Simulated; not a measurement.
The numbers below are computed, except where a source is named.
The nickel ion Ni2+, configuration [Ne] 3s1.5 3p6 3d8 4f0.5 (fractional occupations, a model configuration). Code: a radial shooting solver on a logarithmic mesh with Libxc functionals. Model: scalar-relativistic Kohn-Sham, SCAN, spin-unpolarised, spherical densities, finite nucleus; meta-GGA in the generalised Kohn-Sham scheme; Fermi nuclear charge, rms radius 3.7757 fm.

Normalised radial functions P(r) = r R(r), r in bohr:

r              2s      2p      4f
0.003762   0.3213  0.0099  0.0000
0.005889   0.4681  0.0228  0.0000
0.009217   0.6571  0.0520  0.0000
0.01443    0.8677  0.1163  0.0000
0.02258    1.0298  0.2511  0.0000
0.03534    0.9939  0.5114  0.0000
0.05531    0.5446  0.9506  0.0000
0.08658   -0.4379  1.5410  0.0000
0.1344    -1.6051  2.0273  0.0001
0.2104    -2.1283  1.9832  0.0003
0.3293    -1.4683  1.2392  0.0010
0.5154    -0.4700  0.4036  0.0032
0.8068    -0.0538  0.0520  0.0096
1.263     -0.0014  0.0017  0.0288
1.976     0.0000  0.0000  0.0832
3.093     0.0000  0.0000  0.2102
4.842     0.0000  0.0000  0.3865
7.578      0.0000  0.0000  0.3913
11.77      0.0000  0.0000  0.1350
18.42      0.0000  0.0000  0.0086

2s: eigenvalue -1021.0 eV, 1 radial node at r = 0.0727 bohr, <r> = 0.244 bohr, 90 % of the charge inside 0.379 bohr. 2p: eigenvalue -880.67 eV, 0 radial nodes, <r> = 0.215 bohr, 90 % of the charge inside 0.352 bohr. 4f: eigenvalue -5.252 eV, 0 radial nodes, <r> = 6.78 bohr, 90 % of the charge inside 9.74 bohr.

Empty levels of this run are not shown, since the potential may be unsettled where no density lies.

Time and hardware: the calculation behind this took 0.09 s of wall time on one thread (processor not recorded).
